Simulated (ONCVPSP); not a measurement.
# molybdenum (Mo) ONCV: all-electron and pseudo phase curves

molybdenum (Mo), optimised norm-conserving Vanderbilt (ONCV), made with ONCVPSP 4.0.1 (PBE, scalar-relativistic). Core [Ar] 3d10, reference 4s2 4p6 4d6. Waves: 4s: rc 1.50 bohr, ncon 4, nbas 7, qcut 7 1/bohr, 2 projectors, debl 1.2 Ha; 4p: rc 1.30 bohr, ncon 4, nbas 8, qcut 6.4 1/bohr, 2 projectors, debl 0.7 Ha; 4d: rc 1.70 bohr, ncon 4, nbas 7, qcut 5 1/bohr, 1 projector. Local part: polynomial inside 1.15 bohr (lpopt 3, dvloc0 6 Ha). Core correction: Teter function, fcfact 1.75, rcfact 1.55.

In the s channel the program set the typed energies aside and used -2.286, 0.250 Ha. In the p channel the program set the typed energies aside and used -1.340, 0.250 Ha.

The phase is arctan(r·R′/R) of the radial function R(r), unwrapped; energies in Ha, scanned from -4 to 5 Ha. A pole is an energy at which the radial function vanishes at the test radius. The pseudo phase is shifted by a multiple of π to meet the all-electron one at the reference energy, and phase errors are pseudo minus all-electron; the curves can meet again beyond the range given. Levels narrower than the energy grid can be missing from the lists of poles.

```csv
channel,radius (bohr),reference energy (Ha),"poles, all-electron","poles, pseudo",unbroken range about the reference energy with phases within 0.05 rad,phase error 1 Ha above the reference energy (rad)
s,1.53,-2.29,-1.19,-1.19,the whole range,-0.000
p,1.32,-1.34,1.62,1.62,the whole range,-0.000
d,1.73,-0.08,1.37,1.37,below 3.5,+0.000
```

Phases in the p channel:

```
E (Ha)  all-electron  pseudo
 -3.98         0.846   0.846
 -3.74         0.756   0.756
 -3.50         0.641   0.641
 -3.26         0.492   0.492
 -3.02         0.302   0.302
 -2.78         0.071   0.070
 -2.54        -0.188  -0.188
 -2.30        -0.442  -0.442
 -2.06        -0.665  -0.665
 -1.82        -0.846  -0.846
 -1.58        -0.986  -0.986
 -1.34        -1.096  -1.096
 -1.10        -1.182  -1.182
 -0.86        -1.251  -1.251
 -0.62        -1.307  -1.307
 -0.38        -1.353  -1.353
 -0.14        -1.393  -1.393
  0.10        -1.426  -1.426
  0.34        -1.456  -1.456
  0.58        -1.482  -1.482
  0.82        -1.506  -1.506
  1.06        -1.527  -1.527
  1.30        -1.547  -1.547
  1.54        -1.565  -1.565
  1.78        -1.583  -1.583
  2.02        -1.599  -1.599
  2.26        -1.615  -1.615
  2.50        -1.631  -1.631
  2.74        -1.647  -1.647
  2.98        -1.662  -1.663
  3.22        -1.678  -1.679
  3.46        -1.694  -1.695
  3.70        -1.711  -1.712
  3.94        -1.729  -1.730
  4.18        -1.748  -1.749
  4.42        -1.768  -1.770
  4.66        -1.790  -1.793
  4.90        -1.814  -1.819
```

Time and hardware: the ONCVPSP run behind this took 3.8 s of wall time on one thread (processor not recorded).
